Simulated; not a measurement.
Species: neutral cerium. Configuration: [Xe] 4f1 5d1 6s2. Calculated with a radial shooting solver on a logarithmic mesh with Libxc functionals: scalar-relativistic Kohn-Sham, SCAN, spin-polarised, spherical densities, finite nucleus; open shells are filled with parallel spins first (spin-orbit coupling, left out, can overturn this in heavy ions); meta-GGA in the generalised Kohn-Sham scheme; Fermi nuclear charge, rms radius 4.8771 fm.

Radial electron density D(r) = 4 pi r^2 rho(r):

r (bohr),D(r) (e/bohr),spin D(r)
0.00407,24.67,0.000313
0.00556,36.51,0.000442
0.007595,50.77,0.000564
0.01029,64.62,0.000596
0.01406,74.46,0.000404
0.01921,75.76,-0.000165
0.02604,70.04,-0.00105
0.03557,67.41,-0.00172
0.0486,79.43,-0.000866
0.06586,97.37,0.00296
0.08998,95.85,0.0108
0.1229,76.47,0.0232
0.1666,77.59,0.0439
0.2276,85.73,0.0987
0.3109,55.22,0.260
0.4214,31.03,0.586
0.5757,36.55,0.906
0.7865,26.49,0.905
1.066,12.19,0.729
1.456,8.210,0.573
1.989,4.764,0.519
2.696,1.842,0.451
3.683,0.9189,0.243
5.032,0.4835,0.0446
6.819,0.1384,-0.0121
9.316,0.01489,-0.00381
12.73,0.0004949,-0.000193

D(r) has 4 maxima, at r = 0.0172, 0.0761, 0.213, 0.594 bohr, and minima at 0.0331, 0.141, 0.435 bohr, inside which lie 1.97, 11.16, 29.00 electrons.

Run time: the run behind this took 0.53 s on one thread (processor not recorded).
